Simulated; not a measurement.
Family: 29-atom H-ended SiGe nanodots. All species are isolated molecules in the gas phase. Each species was relaxed from one start; no search for lower structures was made at this level. All members: neutral, multiplicity 1. Level: PBE0-D3(BJ)/def2-SVP // PBE-D3(BJ)/def2-SVP, beside PBE-D3(BJ)/def2-SVP at the same geometries.  The sites of the replaced atoms aren't shown; other arrangements give other values. Orbital energies are measured against the vacuum level.

```csv
species,"HOMO, PBE (eV)","HOMO, PBE0-D3(BJ) (eV)"
Si29H36 nanodot,-6.21,withheld
"Si28Ge1H36 nanodot, Ge core",-6.17,-7.12
"Si21Ge8H36 nanodot, form with Ge on sites drawn at random",-6.13,-7.08
"Si5Ge24H36 nanodot, Ge shell",-6.05,-6.99
"Si10Ge19H36 nanodot, form with Ge on sites drawn at random",-6.00,-6.92
"Si7Ge22H36 nanodot, form with Ge on sites drawn at random",-5.97,-6.88
```

### Question
Fit y = a + b·x, y being the HOMO at the first level, to the 5 complete rows by least squares, with x = the PBE value in eV. Give a, b and the rms residual, and predict the withheld value.

### Answer
Means of the 5 rows: x̄ = -6.064, ȳ = -6.998 eV. Σ(x − x̄)² = 0.02872 and Σ(x − x̄)(y − ȳ) = 0.03454, so b = 1.203 and a = ȳ − b·x̄ = 0.297 eV. The rms residual is 0.005 eV. At x = -6.21 the line gives -7.17 eV, outside the range of the fitted rows. The run for Si29H36 nanodot gave -7.17 eV, so the line is off by 0.00 eV, within twice the rms residual.

Codes: unnamed code.
